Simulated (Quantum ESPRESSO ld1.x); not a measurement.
Values are calculated unless marked as measured or tabulated.
The actinium ion Ac3+, 86 electrons, occupied as [Rn] (the NIST ground configuration). Level of theory: scalar-relativistic Kohn-Sham, LDA (Slater exchange, Perdew-Zunger correlation), spin-unpolarised, spherical densities, point nucleus (ld1.x of Quantum ESPRESSO 7.5).

Normalised radial functions P(r) = r R(r), r in bohr:

```
   r/bohr * 5p (the largest magnitude, 1.34, reaches the edge; | marks zero)
0.0005639                             *
0.0006617                             *
0.0007704                             *
 0.000904                             *
 0.001052                             *
 0.001235                             *
 0.001438                             *
 0.001687                             *
 0.001964                             *
 0.002305                             *
 0.002683                             *
 0.003149                             |*
 0.003666                             |*
 0.004302                             |*
 0.005008                             |*
 0.005877                             |*
 0.006842                             | *
 0.008029                             | *
 0.009348                             |  *
  0.01097                             |  *
  0.01277                             |   *
  0.01499                             |    *
  0.01759                             |     *
  0.02047                             |      *
  0.02403                             |      *
  0.02797                             |       *
  0.03282                             |       *
  0.03821                             |      *
  0.04484                             |     *
   0.0522                             |  *
  0.06126                             *
  0.07132                          *  |
  0.08369                      *      |
  0.09743                   *         |
   0.1143                  *          |
   0.1331                    *        |
   0.1562                        *    |
   0.1818                             |*
   0.2134                             |       *
   0.2484                             |            *
   0.2915                             |              *
   0.3394                             |            *
   0.3983                             |    *
   0.4674                       *     |
   0.5441            *                |
   0.6385     *                       |
   0.7433  *                          |
   0.8723    *                        |
    1.015         *                   |
    1.192                *            |
    1.387                     *       |
    1.628                         *   |
    1.895                           * |
    2.224                            *|
    2.589                             *
    3.038                             *
    3.537                             *
    4.151                             *
    4.832                             *
    5.671                             *
    6.602                             *
    7.747                             *
    9.019                             *
    10.58                             *
```

5p: eigenvalue -197.17 eV, 3 radial nodes at r = 0.0624, 0.179, 0.427 bohr, <r> = 0.804 bohr, 90 % of the charge inside 1.15 bohr.

The run behind this took 1.4 s (wall time) on one thread (processor not recorded).
